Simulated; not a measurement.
Consider the ligand exchange at the Si–C bond: `F[SiH2]C=S` + `C[SiH2]O` → `C[SiH2]O[SiH2]F` + `C=S`.

Calculated with an electronic-structure code (gas phase, PBE0-D4/def2-TZVP geometries, no zero-point term in ΔE). CBS: MP2 limit from def2 TZ/QZ plus the TZ coupled-cluster correction, frozen cores. This one scheme is used for every species. DFT in def2-TZVPP. One conformer a species, not always the lowest.

```
       level  ΔE (eV)
CAM-B3LYP-D4    -1.43
     ωB97X-V    -1.36
```

What does CCSD(T)/CBS give? (An estimate is asked.)

The calculation gave: -1.36 eV. The listed levels differ from it by -0.07, 0.00 eV.

What do rigid-rotor, harmonic-oscillator terms from PBE0-D4/def2-TZVP frequencies (298.15 K, 1 bar) make of the CCSD(T)/CBS value? (Estimate.)

The calculation gave: ΔZPE = +0.01 eV, ΔH = -1.34 eV, ΔS = 2 J/(mol·K), ΔG = -1.35 eV. Modes under 50 cm⁻¹ make the entropy rough.

Largest T1 diagnostic among the species: 0.016.

From BLYP to BHLYP (50 % exact exchange), in def2-TZVPP and without D4, ΔE moves by −0.17 eV. In def2-TZVPP, CCSD(T) changes the Hartree–Fock value by +0.23 eV (the triples alone add +0.04 eV) and MP2 changes it by +0.23 eV.

CCSD(T)/CBS has its own doubt, a few kJ/mol and more with outer-core shells, so smaller differences from it don't rank the levels.

Wall times of runs on species here (4 to 12 atoms): PBE0-D4/def2-TZVPP single point (4 runs), 0.6 to 6 s each; PBE0-D4/def2-TZVP vibrational analysis (4 runs), 12 s to 4.7 min each. They ran on 2 to 4 threads of Arm Neoverse N1 or Arm Neoverse V1 (where recorded). Some hosts were shared with other jobs. The program was a development build.
